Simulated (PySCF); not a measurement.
This PySCF input asks for the NMR shieldings of `Brc1ccco1`, C$_{4}$H$_{3}$BrO; the geometry comes from GFN2-xTB.

```python
import basis_set_exchange as bse
import numpy as np
from pyscf import gto, dft
from pyscf.prop import nmr

atoms = """
Br    2.956819   -0.303148    0.349620
C     1.110057   -0.146355    0.134898
C     0.330144    0.934769   -0.141396
C    -0.993428    0.430144   -0.181251
C    -0.902371   -0.902860    0.072459
O     0.379759   -1.262844    0.266627
H     0.657208    1.941888   -0.293376
H    -1.884331    0.990830   -0.372892
H    -1.640295   -1.676430    0.140130
"""
names = dict.fromkeys(["Br", "C", "O", "H"], "pcSseg-1")
basis = {el: gto.basis.parse(bse.get_basis(n, elements=[el], fmt="nwchem")) for el, n in names.items()}
mol = gto.M(atom=atoms, basis=basis, charge=0, verbose=0)
mf = dft.RKS(mol, xc="PBE0")
mf.grids.level = 2
mf.grids.alignment = dft.numint.BLKSIZE   # the property module wants whole blocks of grid points
mf.conv_tol = 1e-9
mf.kernel()

calc = nmr.RKS(mf)   # GIAO
C = mf.mo_coeff
Co = C[:, mf.mo_occ > 0]
resp = mf.gen_response(singlet=True, hermi=2)
def vind(x):   # induced exchange potential for any number of trial vectors
    d = np.einsum("pi,xij,qj->xpq", C, 2 * x.reshape(-1, C.shape[1], Co.shape[1]), Co, optimize=True)
    return np.einsum("xpq,pi,qj->xij", resp(d - d.transpose(0, 2, 1)), C, Co, optimize=True).ravel()
mo1, _ = nmr.rhf.solve_mo1(calc, with_cphf=vind)
sigma = calc.kernel(mo1)
for i, s in enumerate(sigma):   # ppm
    print("%2d %-2s %9.2f" % (i, mol.atom_pure_symbol(i), np.trace(s) / 3))
```

Q: What does it print?

A: 
```
 0 Br   2085.36
 1 C      42.15
 2 C      67.48
 3 C      67.73
 4 C      38.16
 5 O      18.37
 6 H      25.02
 7 H      24.97
 8 H      24.16
```

These numbers come from an equivalent density-fitted implementation of the same equations, which agrees with the script to about 0.01 ppm for H and up to a few tenths of a ppm for heavy atoms, so last digits may differ.

Relativistic effects, spin–orbit coupling among them, are left out; they matter for Br and for the light atoms bonded to it.

Size and cost of the density-fitted run: 141 basis functions, 21 s wall time on 1 thread of an Arm Neoverse N1, shared host; peak memory 0.66 GiB.
